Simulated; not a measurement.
The gradient vanishes at this geometry of AlI2.

```xyz
3

Al     0.0000     0.0000     0.0000
I      0.0000     0.0000     2.5902
I      0.0000     0.0000    -2.5902
```
Charge 0, spin multiplicity 2.

Task: A frequency calculation with PBE/def2-TZVP with def2 ECPs, unrestricted as run follows. What does it show?

Result: Saddle of order 2, 138i, 138i cm⁻¹. Harmonic wavenumbers (cm⁻¹): 138i, 138i, 124, 353. The lowest imaginary mode moves mainly Al1. Stepping along it and relaxing lowers the energy by 10.8 kcal/mol: the bonds are kept, in a shape that is bent, 121° (that point against this one: Al–I 2.52 against 2.59 Å; sorted bond angles differing by up to 59°), and the point group is then C2v (minimum). At the final point <S²> = 0.75. Spin–orbit coupling is left out, which matters for heavy atoms.
